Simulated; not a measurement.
Cost and result up the ladder for Cu(pzH)(SiH3) (C3H7CuN2Si) (14 atoms). Total charge 0; singlet. Geometry: r2SCAN-D4/def2-SVP.

Cartesian coordinates in Å:
```
C -1.1061 0.9125 -1.1142
C -1.8735 0.2732 -2.1056
C -1.5627 -1.0739 -1.9840
Cu 0.8556 0.2608 1.0284
N -0.3761 0.0198 -0.4309
N -0.6683 -1.1757 -0.9741
Si 2.3060 0.4661 2.7336
H -1.0428 1.9694 -0.8579
H -2.5607 0.7280 -2.8151
H -1.9048 -1.9515 -2.5296
H -0.2197 -2.0079 -0.6046
H 2.4868 1.8753 3.2449
H 3.7166 0.0185 2.4331
H 1.9496 -0.3147 3.9760
```

The program on 4 threads of Arm Neoverse N1 on a shared host. Times are rough, and most runs start from the orbitals of an earlier one. ωB97M-V/def2-TZVP serves as the yardstick here, not as an exact answer. Differences are given only for rows in sets of like size (and for xTB, whose basis is part of the method), since another set adds its own error. Binding counts from free atoms at the same level (C triplet, Cu doublet, N quartet, Si triplet, H doublet; other spins of the atoms weren't run), without zero-point energy or a counterpoise term.

Correlated methods freeze 19 core orbitals. The rows differ in basis, and correlated rows in double-zeta sets carry the largest basis error. No other spin state of charge 0 was run.

Correlated methods converge slowly with the basis, most of all in double-zeta sets.

| level | functions | binding energy per atom (eV) | difference from ωB97M-V/def2-TZVP (eV) | remarks |
| --- | --- | --- | --- | --- |
| PBE0-D4/def2-SVP | 154 | 4.00 | – | – |
| PBE0-D4/def2-TZVP | 279 | 3.93 | 0.02 | – |
| BLYP-D4/def2-TZVP | 279 | 3.94 | 0.02 | – |
| MP2/def2-TZVP | 279 | 3.82 | -0.09 | test for broken spin undecided |
| CCSD(T)/def2-SVP | 154 | 3.69 | – | test for broken spin undecided |
| r2SCAN-D4/def2-TZVP | 279 | 3.93 | 0.01 | – |
| PBE-D4/def2-TZVP (with forces) | 279 | 4.05 | 0.13 | – |
| ωB97M-V/def2-TZVP | 279 | 3.91 | 0.00 | – |
| PBE-D4/def2-SVP | 154 | 4.12 | – | – |

Estimate how long each takes.

PBE-D4/def2-SVP 3.5 s; PBE0-D4/def2-SVP 4.7 s; BLYP-D4/def2-TZVP 7.5 s; PBE-D4/def2-TZVP (with forces) 8 s; MP2/def2-TZVP 12 s; PBE0-D4/def2-TZVP 13 s; r2SCAN-D4/def2-TZVP 14 s; ωB97M-V/def2-TZVP 31 s; CCSD(T)/def2-SVP 70 s. On shared hardware such times vary by a factor of up to 3.
